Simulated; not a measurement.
Species: the praseodymium ion Pr4+. Configuration: [Xe] 4f0.75 5d0.25 (fractional occupations, a model configuration).

All-electron calculation, Dirac Kohn-Sham, revPBE, spin-unpolarised, spherical densities, finite nucleus; open shells fill j = l - 1/2 first; Fermi nuclear charge, rms radius 4.8919 fm. Program: a radial shooting solver on a logarithmic mesh with Libxc functionals.

Energy parts (hartree):
part                       energy
total                  -9239.4893
kinetic                 9937.9259
electron-nucleus      -22439.5531
Hartree                 3477.2209
exchange-correlation    -215.0830

Orbitals (lengths in bohr, moments of r in powers of bohr; r(90%) holds 90 % of the orbital's charge):
1s1/2: occ. 2; eigenvalue (hartree) -1537.143; r(90%) 0.0435
2s1/2: occ. 2; eigenvalue (hartree) -248.8504; r(90%) 0.159
2p1/2: occ. 2; eigenvalue (hartree) -235.2775; r(90%) 0.142
2p3/2: occ. 4; eigenvalue (hartree) -217.5621; r(90%) 0.150
3s1/2: occ. 2; eigenvalue (hartree) -55.32079; r(90%) 0.400
3p1/2: occ. 2; eigenvalue (hartree) -49.55097; r(90%) 0.393
3p3/2: occ. 4; eigenvalue (hartree) -46.04220; r(90%) 0.410
3d3/2: occ. 4; eigenvalue (hartree) -35.97777; r(90%) 0.384
3d5/2: occ. 6; eigenvalue (hartree) -35.22225; r(90%) 0.389
4s1/2: occ. 2; eigenvalue (hartree) -12.57499; r(90%) 0.888
4p1/2: occ. 2; eigenvalue (hartree) -10.40705; r(90%) 0.923
4p3/2: occ. 4; eigenvalue (hartree) -9.63872; r(90%) 0.962
4d3/2: occ. 4; eigenvalue (hartree) -6.06954; r(90%) 1.06
4d5/2: occ. 6; eigenvalue (hartree) -5.93227; r(90%) 1.08
5s1/2: occ. 2; eigenvalue (hartree) -3.00712; r(90%) 2.02
5p1/2: occ. 2; eigenvalue (hartree) -2.37222; r(90%) 2.23
5p3/2: occ. 4; eigenvalue (hartree) -2.24206; r(90%) 2.32
4f5/2: occ. 0.75; eigenvalue (hartree) -1.85716; r(90%) 1.52
4f7/2: occ. 0; eigenvalue (hartree) -1.84017; r(90%) 1.53
5d3/2: occ. 0.25; eigenvalue (hartree) -1.34292; r(90%) 3.02
5d5/2: occ. 0; eigenvalue (hartree) -1.32633; r(90%) 3.05

The highest occupied level is 5d3/2 at -36.543 eV. The configuration is held as typed, so some empty levels lie below it. The density falls to 0.001 e/bohr^3 at r = 3.31 bohr.

The calculation behind this needed 0.14 s of wall time on one thread (processor not recorded).
